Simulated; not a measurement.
Species: Th51+. Configuration: [Ar] 3d10 4p6 4d3 5p2 (not the ground configuration).

Method: scalar-relativistic Kohn-Sham, PBEsol, spin-unpolarised, spherical densities, finite nucleus; Fermi nuclear charge, rms radius 5.7848 fm; computed with a radial shooting solver on a logarithmic mesh with Libxc functionals.

Energy parts (eV):
part                       energy
total                  -664126.12
kinetic                 781099.45
electron-nucleus      -1564806.63
Hartree                 128683.86
exchange-correlation     -9102.81

Orbitals (lengths in bohr, moments of r in powers of bohr; r(max) is where P^2 peaks):
[
 {"orbital": "1s", "occ.": "2", "eigenvalue (eV)": "-112610.1", "r(max)": "0.008456"},
 {"orbital": "2s", "occ.": "2", "eigenvalue (eV)": "-23099.04", "r(max)": "0.04996"},
 {"orbital": "2p", "occ.": "6", "eigenvalue (eV)": "-19791.29", "r(max)": "0.04242"},
 {"orbital": "3s", "occ.": "2", "eigenvalue (eV)": "-7730.869", "r(max)": "0.1404"},
 {"orbital": "3p", "occ.": "6", "eigenvalue (eV)": "-6799.712", "r(max)": "0.1423"},
 {"orbital": "3d", "occ.": "10", "eigenvalue (eV)": "-5987.535", "r(max)": "0.1158"},
 {"orbital": "4s", "occ.": "0", "eigenvalue (eV)": "-3586.200", "r(max)": "0.2985"},
 {"orbital": "4p", "occ.": "6", "eigenvalue (eV)": "-3242.837", "r(max)": "0.3122"},
 {"orbital": "4d", "occ.": "3", "eigenvalue (eV)": "-2920.830", "r(max)": "0.3060"},
 {"orbital": "4f", "occ.": "0", "eigenvalue (eV)": "-2635.940", "r(max)": "0.2505"},
 {"orbital": "5p", "occ.": "2", "eigenvalue (eV)": "-1893.315", "r(max)": "0.5609"}
]

The highest occupied level is 5p at -1893.3 eV. The configuration is held as typed, so some empty levels lie below it. Summed over all electrons, <r^2> = 2.151 bohr^2, which gives a Langevin (diamagnetic) susceptibility term of -1.7 x 10^-6 cm^3/mol.

Timing: the calculation behind this took 0.1 s of wall time on one thread (processor not recorded).
